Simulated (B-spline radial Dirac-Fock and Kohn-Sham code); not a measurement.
## Scattering functions of Pr⁵⁷⁺

System: the Pr⁵⁷⁺ ion in the configuration 1s2.

The run's input, task.json:

```json
{"items": [{
  "Z": 59,
  "q": 57,
  "cfg": [[1, 0, 2]],
  "A": 141,
  "rrms": 4.8919,
  "do": ["scatter"],
  "s": [0.0, 0.08, 0.09, 0.12, 0.14, 0.18, 0.22, 0.28, 0.34, 0.43, 0.53, 0.66, 0.81, 1.01, 1.26, 1.56, 1.93, 2.4, 2.98, 3.7, 4.59, 5.7, 7.08],
  "pz": [0, 0.1, 0.15, 0.21, 0.31, 0.46, 0.67, 0.99, 1.4, 2.1, 3.1, 4.6, 6.7, 9.8, 14.0, 21.0, 31.0, 45.0, 66.0, 97.0, 140.0],
  "hv_scatter": [1000, 5000, 10000, 17479.3, 20000, 200000, 500000, 1000000]
}]}
```

Launch: `python xray_run.py task.json out`

Method: Dirac-Fock densities. Computed with a radial B-spline solver. f₀ is the Fourier transform of the spherical electron density, S the Waller-Hartree incoherent function, and s = sin θ/λ.

```tsv
s (Å⁻¹)	f₀	S
0	2.000	0.000
0.08	2.000	0.000
0.09	2.000	0.000
0.12	2.000	0.000
0.14	2.000	0.000
0.18	2.000	0.001
0.22	1.999	0.001
0.28	1.999	0.002
0.34	1.999	0.003
0.43	1.998	0.004
0.53	1.997	0.006
0.66	1.995	0.010
0.81	1.992	0.015
1.01	1.988	0.023
1.26	1.982	0.036
1.56	1.972	0.055
1.93	1.958	0.083
2.4	1.936	0.127
2.98	1.902	0.191
3.7	1.852	0.285
4.59	1.779	0.417
5.7	1.675	0.596
7.08	1.533	0.825
```

f₀ starts at the number of electrons, 2. The sum of ⟨r²⟩ over the electrons is 0.001556 bohr².
